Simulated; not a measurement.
```yaml
crystal:
  periodic: [false, false, false]
  atoms:
    - {symbol: Co, position_ang: [0.654084, 1.202212, 0.647836]}
    - {symbol: N, position_ang: [0.663863, 1.263546, 2.288216]}
    - {symbol: O, position_ang: [0.685576, 1.336612, 3.444767]}
    - {symbol: C, position_ang: [2.252725, 1.174433, -0.137708]}
    - {symbol: O, position_ang: [3.296995, 1.166799, -0.622315]}
    - {symbol: C, position_ang: [-0.191447, 2.541073, -0.168103]}
    - {symbol: O, position_ang: [-0.734736, 3.423513, -0.669631]}
    - {symbol: C, position_ang: [-0.162430, -0.283488, -0.051476]}
    - {symbol: N, position_ang: [-0.689721, -1.248612, -0.472255]}
    - {symbol: C, position_ang: [-1.316211, -2.408056, -0.964054]}
    - {symbol: H, position_ang: [-0.744614, -3.303863, -0.674960]}
    - {symbol: H, position_ang: [-1.378026, -2.370246, -2.062730]}
    - {symbol: H, position_ang: [-2.336037, -2.493933, -0.557588]}
basis:
  gaussian: {orbitals: def2-TZVPD}
total_charge: -1
magnetization: {spin_polarized: true, initial_magnetization: 1}
hamiltonian: {xc: pbe0, dispersion: d4}
scf: {omitted_lower_state_checks: [starts]}
output: {orbitals: {seedname: orbitals}}
```

```sh
$ dft run in.yaml --threads 4 --pin off --events-out ev --progress --plain --max-ram 4787MiB
```

Question: Does this run fit into the memory that it is given?

Answer: No. It has 417 basis functions, and the program plans for 6 GiB where 5 GiB are given.

Run time: the PBE0-D4/def2-TZVPD single point behind this (13 atoms in its input) lasted 7 s of wall time on 4 threads of Arm Neoverse V1. The host was shared, so the time is rough. The program was a development build.
